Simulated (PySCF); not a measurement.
# J couplings in Ga(NCMe)Me3

Geometry:
```
atom   x (Å)   y (Å)   z (Å)
 Ga1   0.006   0.007  -1.164
  N2   0.028  -0.012   1.042
  C3   0.013  -0.020   2.195
  C4  -0.008  -0.031   3.643
  H5   0.472   0.878   4.030
  H6   0.532  -0.911   4.019
  H7  -1.047  -0.067   4.000
  C8   1.975   0.017  -1.447
  H9   2.202  -0.026  -2.525
 H10   2.465  -0.851  -0.978
 H11   2.445   0.932  -1.052
 C12  -0.992   1.712  -1.398
 H13  -1.084   1.953  -2.471
 H14  -0.478   2.561  -0.918
 H15  -2.014   1.653  -0.990
 C16  -0.991  -1.695  -1.425
 H17  -1.983  -1.664  -0.947
 H18  -0.445  -2.567  -1.029
 H19  -1.156  -1.875  -2.501
```

Method: PBE/pcJ-1 (pcSseg-1 on Ga) (spin–dipole term only in couplings to heteroatoms)//PBE0-D3(BJ)/def2-SVP, PySCF 2.14; isolated molecule, single conformer, non-relativistic. Couplings are averaged over pairs made equivalent by symmetry, fast rotation or ring inversion, so a value needn't be that of the named pair in this geometry, while other rotamers aren't included; one pair stands for each set, and the list holds those of at least 0.8 Hz over up to four bonds.

Isotopes: 13C, 1H, 15N.

```tsv
pair	bonds	J (Hz)
N2, C3	1	-23.5
C3, C4	1	61.3
C4, H5	1	131.4
C8, H9	1	?
N2, C4	2	2.6
N2, C8	2	-2.2
C3, H5	2	?
H5, H6	2	-16.1
C8, C12	2	7.0
H9, H10	2	?
N2, H5	3	?
N2, H9	3	-1.4
C3, C8	3	1.0
C8, H13	3	1.0
```

Q: Estimate the withheld couplings, with signs.

A: 
- 1J(C8,H9) = 117.2 Hz (bond length 1.103 Å)
- 2J(C3,H5) = -8.4 Hz
- 2J(H9,H10) = -11.6 Hz (mean over equivalent pairs that range from -12.3 to -10.3 Hz in this conformer)
- 3J(N2,H5) = -1.5 Hz

Relativistic effects of the heavier atoms present are left out.

Cost: the PBE/pcJ-1 Ga:pcSseg-1 indirect spin-spin coupling run behind this (19 atoms in its input) took 74 s of wall time on one thread of Arm Neoverse V2, with a peak memory of 1.3 GiB. The host was shared, so the time is rough.
